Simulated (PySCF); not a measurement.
SiAt and its ions

UHF-MP2; basis Si cc-pV(D+d)Z, At cc-pVDZ-PP with ECP60; scalar-relativistic core potentials; PySCF 2.14. Neutral (UHF): doublet (π ↑), Re = 2.565 Å, ωe = 332 cm⁻¹, De = 2.59 eV.

SiAt⁺ (RHF): singlet (closed shell), Re = 2.419 Å, ωe = 429 cm⁻¹. The energies at the minima are -550.43498 hartree for SiAt and -550.18535 for SiAt⁺.

Task: Work out the adiabatic ionisation energy, without and with harmonic zero-point energies (1 hartree = 27.2114 eV, 1 eV = 8065.5 cm⁻¹), and the change of the bond length.

Result: At MP2: 0.24963 hartree = 6.793 eV between the minima; the zero-point term (429.0 − 332.0)/2 cm⁻¹ = +0.006 eV makes it 6.799 eV. Re changes by -14.6 pm against the neutral. The electron leaves a π orbital, and the shorter bond of the ion fits an antibonding orbital, or a change in how ionic the bond is.

Correlated steps freeze 9 core orbitals. Correlated levels converge slowly with the basis: in double zeta they bind strong bonds too weakly, by up to about 1 eV, and carry superposition errors of some tenths. These are scalar-relativistic numbers at best; spin–orbit coupling would shift them, the dissociation energy most. States were picked by a PBE0 search and need not be the measured ground states.

Neutral and ion stand on different kinds of reference determinant, which adds to the error of the difference.
